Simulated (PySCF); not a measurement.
Predicted microwave data (PBE0-D3(BJ)/def2-SVP geometry optimisation, gas phase (PySCF 2.14.0)) for one isomer of C4H12O2Si2:

| Quantity | Value |
| --- | --- |
| Rotational constants | A = 2909, B = 819.5, C = 678.9 MHz |
| Dipole components | \|μa\| = 0.58 D, \|μb\| = 0.94 D, \|μc\| = 0.23 D |
| Inertial defect | -46.03 u·Å² |
| κ | -0.87 |

Question: Which candidate fits, each taken in the one conformer that was computed?
A. `[SiH3:1][O:2][C@@H:3]1[CH2:4][SiH2:5][CH2:6][CH2:7][O:8]1` with Si1–O2–C3–C4 -174°, O2–C3–C4–Si5 -70°, C3–C4–Si5–C6 -43°, C4–Si5–C6–C7 43°, Si5–C6–C7–O8 -55°
B. `[SiH3:1][O:2][C@H:3]1[CH2:4][O:5][CH2:6][CH2:7][SiH2:8]1` with Si1–O2–C3–C4 152°, O2–C3–C4–O5 -178°, C3–C4–O5–C6 -75°, C4–O5–C6–C7 73°, O5–C6–C7–Si8 -55°

Answer: B. It is [SiH3]O[C@H]1COCC[SiH2]1, an asymmetric top, point group C1. The candidates at the same level (rigid rotor, commonest isotopes):

```tsv
SMILES	A (MHz)	B (MHz)	C (MHz)	μa (D)	μb (D)	μc (D)	Δ (u·Å²)	point group	rotor
[SiH3]O[C@@H]1C[SiH2]CCO1	2526	960.3	855.1	0.22	0.29	0.10	-135.34	C1	asymmetric top
[SiH3]O[C@H]1COCC[SiH2]1	2909	819.5	678.9	0.58	0.94	0.23	-46.03	C1	asymmetric top
```

`[SiH3]O[C@@H]1C[SiH2]CCO1` has C 26 % too high. No structure here is proved a minimum.

Time and hardware: of two timed runs behind this (PBE0-D3(BJ)/def2-SVP geometry optimisation; inputs of 20 atoms), the shorter took 4.4 min of wall time and the longer 5.3 min, on one thread of Arm Neoverse N1. The hosts were shared with other jobs.
